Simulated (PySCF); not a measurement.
Calculated NMR parameters of C[C@H]1C[P@](=O)(C(F)(F)F)C1

```
Formula                               : C5H8F3OP
SMILES                                : C[C@H]1C[P@](=O)(C(F)(F)F)C1
InChI                                 : InChI=1S/C5H8F3OP/c1-4-2-10(9,3-4)5(6,7)8/h4H,2-3H2,1H3/t4-,10+
Point group of the computed structure : Cs
Carbon signals                        : 4
Proton signals                        : 4
```

Structure with atom numbers: `[CH3:1][C@H:2]1[CH2:3][P@:4](=[O:5])([C:6]([F:7])([F:8])[F:9])[CH2:10]1`. Each H is labelled by its parent atom. Ha(C3), Ha(C10) are cis to C1 on the ring; Hb(C3), Hb(C10) are trans to C1 on the ring.

Theoretical values (PySCF 2.14.0 with density-fitted response routines): shieldings: GIAO PBE0/pcSseg-1, structure optimised with GFN2-xTB. Relativity neglected, averaged over atoms made equivalent by symmetry, fast rotation or ring inversion, one conformer, no solvent.

Chemical shifts δ = σref − σ; $^{1}$H, $^{13}$C against TMS; $^{19}$F vs CFCl3; $^{31}$P against H3PO4; $^{17}$O against H2O, all at this level.

| carbon | δC, type | δH (multiplicity) | HMBC from (2–3 bonds) | span of the C tensor (ppm) |
| --- | --- | --- | --- | --- |
| C1 | 25.9, CH3 | 1.29 (d) | Hb(C3)/Hb(C10), Ha(C3)/Ha(C10), H(C2) | 40 |
| C2 | 20.0, CH | 2.01 (m) | Hb(C3)/Hb(C10), Ha(C3)/Ha(C10), H(C1) | 24 |
| C3/C10 | 47.8, CH2 | Ha(C3) 2.34 (m); Hb(C3) 3.04 (m) | Hb(C3)/Hb(C10), Ha(C3)/Ha(C10), H(C2), H(C1) | 71 |
| C6 | 131.7, C | – | Hb(C3)/Hb(C10), Ha(C3)/Ha(C10) | 7 |

Other nuclei:
| atoms | nucleus | environment | δ (ppm) | σ (ppm) |
| --- | --- | --- | --- | --- |
| F7/F8/F9 | $^{19}$F | fluorine of a CF3 group | -93.0 | 264.0 |
| P4 | $^{31}$P | phosphorus bonded to 3 C, O, in a 4-membered ring | 1.6 | 316.7 |
| O5 | $^{17}$O | P=O oxygen | 136.2 | 199.9 |

- δC 131.7: CF3 carbon; 3 electronegative neighbours deshield it.
- δC 47.8: sp3 CH2 bonded to P.
- δC 25.9: methyl carbon; a saturated carbon with 1 carbon neighbour and no heteroatom attached.
- δC 20.0: sp3 CH in a ring; aliphatic region, no heteroatom directly attached.
- δH 1.29: hydrogen on a methyl carbon; far from electronegative atoms and π systems.

Splittings by $^{19}$F and $^{31}$P in the carbon and heteronuclear signals aren't shown, as no couplings were computed. Shifts are as computed. Against solution values, carbons near 30 ppm lie about +3 ppm off and those near 130 ppm about +5 ppm. Of 1211 compounds with measured shifts, 218 miss one by over three times the rms of a fit or turn the order of signals round; such compounds aren't used in these exercises. Unscaled 19F shifts against computed CFCl3 carry errors that often reach 10 to 50 ppm. Experimental scales use liquid or dissolved standards, which lie at an offset from isolated H2O (liquid H2O: subtract about 36 ppm) and H3PO4. No couplings were computed; multiplicities are counted from neighbouring protons, with m where these are inequivalent, close in shift, in a saturated or five-membered ring or joined by F or P, and br s for small geminal =CH2 splittings.

Run time: the PBE0/pcSseg-1 NMR shielding run behind this (18 atoms in its input) needed 1.9 min (wall time) on one thread (processor not recorded).
